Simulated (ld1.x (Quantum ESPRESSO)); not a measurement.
# PBE RRKJ dataset for Ce (Z = 58), scalar-relativistic all-electron reference.

Ce, norm-conserving RRKJ (Kleinman–Bylander form), made with ld1.x (Quantum ESPRESSO) 7.5 (PBE, scalar-relativistic). Core [Kr] 4d10 5s2, reference 4f1 5p6 5d1 6s2 6p0. Waves: 5p (bound): rc 2.55 bohr; 5d (bound): rc 3.75 bohr; 4f (bound): rc 1.65 bohr; 6s (bound): rc 3.05 bohr. Local part: the s channel. Core correction: Bessel-smoothed model core inside 1.25 bohr.

All-electron outer shells of the reference configuration (PBE, scalar-relativistic, ld1.x):

```
shell  level (eV)  outermost node (bohr)  outermost maximum (bohr)
   4d     -110.49                   0.31                      0.66
   5s      -40.59                   0.75                      1.37
   5p      -23.22                   0.81                      1.55
   4f       -5.38                      –                      0.71
   6s       -3.74                   1.82                      3.72
   5d       -3.06                   0.92                      2.15
   6p       -1.35                   2.16                      4.90
```

What the tests gave:

- Cutoffs needed: 80 Ry and 100 Ry (the cutoffs (Ry, on a coarse ladder) from which the occupation-weighted sum of valence levels, in a spherical-Bessel basis at the reference potential, stays within 10 and 1 mRy of its value at 400 Ry)
- Ghost test: no extra level below or beside the all-electron valence levels (p, d, f, s tested) (spherical-Bessel basis up to 400 Ry, 20 bohr box)
- Configuration tests: 1 of 7 tests not solved or not reliable

Generation and tests took about 3 s on one core of a shared server CPU.
